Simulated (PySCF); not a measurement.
Ionisation energy of Po⁶⁷⁺ by level of theory

Po⁶⁷⁺ [Ne] 3s2 3p5 [3p1/2^2 3p3/2^3, M_J = 3/2] → Po⁶⁸⁺ [Ne] 3s2 3p4 [3p1/2^2 3p3/2^2, M_J = 2], as a difference of total energies. Computed with PySCF 2.14 in an even-tempered Gaussian basis (17 s from 23 bohr⁻², ratio 2.4; 15 p from 30 bohr⁻², ratio 2.4; 4 d from 110 bohr⁻², ratio 2.6; 4 f from 160 bohr⁻², ratio 2.6), with the two-component X2C-1e Hamiltonian. Correlated levels: 1s2 frozen; the 50 highest virtual spinors dropped. "Screened" scales the spin-orbit matrix elements by Boettger's factors to mimic the two-electron term; Breit and QED terms are absent.

```tsv
method	ionisation energy (eV)
GHF (spin-free)	8131.8
GMP2 (spin-free)	8133.0
GHF (screened spin-orbit)	7951.7
GMP2 (screened spin-orbit)	7952.9
```

Breit and QED terms and the two-electron picture change are absent.

The spin-free rows relax to the high-spin LS determinant and lack the spin-orbit shift.

The labels give the starting determinants; with spin-orbit coupling the two ends relaxed to ⟨J²⟩ = 3.75, ⟨L²⟩ = 2.08, ⟨S²⟩ = 0.83 and ⟨J²⟩ = 6.00, ⟨L²⟩ = 3.35, ⟨S²⟩ = 1.42.

For comparison: 7950 ± 40 eV (theoretical estimate listed by NIST; NIST Atomic Spectra Database, ionization energies).
